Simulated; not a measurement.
Consider the formal hydrolysis of a C–B bond: `B[CH2][SnH2][Cl]` + H₂O → `O[CH2][SnH2][Cl]` + BH₃.

Computed with an electronic-structure code on PBE0-D4/def2-TZVP structures; ΔE is electronic, products minus reactants. CCSD(T)/CBS is the MP2 limit (def2-TZVPP, def2-QZVPP) plus CCSD(T) − MP2 in def2-TZVPP, frozen cores. This one scheme is used for every species. DFT in def2-TZVPP. B3LYP here is the variant with VWN-RPA as its local correlation; programs differ in this. def2 core potentials past Kr. For Sn outer-core shells are correlated without core-valence functions, which leaves a few kJ/mol of doubt a bond. One conformer a species, not always the lowest.

Is it downhill or uphill in electronic energy at CCSD(T)/CBS, and by how much? (An estimate is asked.)

Computed: Uphill: ΔE = +159.4 kJ/mol.

What do these levels give: PBE-D4, B3LYP-D4, ωB97X-V, B2PLYP, PBE, r2SCAN, PBE0, CCSD/def2-TZVPP, SCS-MP2/def2-QZVPP, HF/CBS(def2), MP2/CBS(def2), CCSD/CBS(def2)? (An estimate is asked.)

The program gave: PBE-D4 156.4, B3LYP-D4 146.0, ωB97X-V 142.4, B2PLYP 148.4, PBE 153.8, r2SCAN 156.6, PBE0 154.2, CCSD/def2-TZVPP 150.1, SCS-MP2/def2-QZVPP 154.1, HF/CBS(def2) 127.0, MP2/CBS(def2) 169.0, CCSD/CBS(def2) 155.6 kJ/mol.

Largest T1 diagnostic among the species: 0.012.

In def2-TZVPP, CCSD(T) changes the Hartree–Fock value by +27.5 kJ/mol (the triples alone add +3.8 kJ/mol) and MP2 changes it by +37.2 kJ/mol. The D4 term adds +4.2 kJ/mol with B3LYP and +2.3 kJ/mol with PBE0; it sums over pairs of atoms, weighted by their polarisabilities, and B3LYP, whose exchange is more repulsive, gets the larger term.

Wall-clock times of runs on species here (3 to 10 atoms): PBE-D4/def2-TZVPP single point (4 runs), 0.25 to 2.6 s each; B3LYP-D4/def2-TZVPP single point (4 runs), 0.25 to 4.7 s each; wB97X-V/def2-TZVPP single point (4 runs), 0.5 to 8.5 s each; CCSD(T)/def2-TZVPP single point (4 runs), 0.3 s to 2.7 min each. They ran on 2 to 4 threads of Arm Neoverse V1 (where recorded). Some hosts were shared with other jobs. The program was a development build.
